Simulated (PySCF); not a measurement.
C4H4, SMILES C=C1C=C1. Atoms are numbered in the order given.

```xyz
8

C      0.0000     0.0000     1.5957
C      0.0000     0.0000     0.2626
C      0.0000     0.6616    -1.0217
C      0.0000    -0.6616    -1.0217
H      0.0000    -0.9376     2.1554
H      0.0000     0.9376     2.1554
H      0.0000     1.5835    -1.6001
H      0.0000    -1.5835    -1.6001
```
Charge 0, spin multiplicity 1.

Geometry: B3LYP-D3(BJ)/def2-SVP.

Level of theory: PySCF with PBE/def2-TZVPD.

Mulliken values depend strongly on the basis, most of all with diffuse functions as here. ESP charges are fitted to the potential on shells at 1.4 to 2.0 van der Waals radii. Atomic charges (e):

| atom | ESP fit | Mulliken | meta-Löwdin | IAO |
|---|---|---|---|---|
| C1 | -0.85 | -0.62 | -0.40 | -0.46 |
| C2 | 0.37 | 0.28 | 0.04 | (withheld) |
| C3 | -0.21 | -0.24 | -0.09 | (withheld) |
| C4 | -0.21 | -0.24 | -0.09 | (withheld) |
| H5 | 0.24 | 0.19 | 0.12 | (withheld) |
| H6 | 0.24 | 0.19 | 0.12 | (withheld) |
| H7 | 0.20 | 0.22 | 0.15 | 0.18 |
| H8 | 0.20 | 0.22 | 0.15 | 0.18 |

Fill in the missing entries. (An estimate is asked for; the answer gives what the named calculation found.)


- C2, IAO: 0.04
- C3, IAO: -0.12
- C4, IAO: -0.12
- H5, IAO: 0.15
- H6, IAO: 0.15
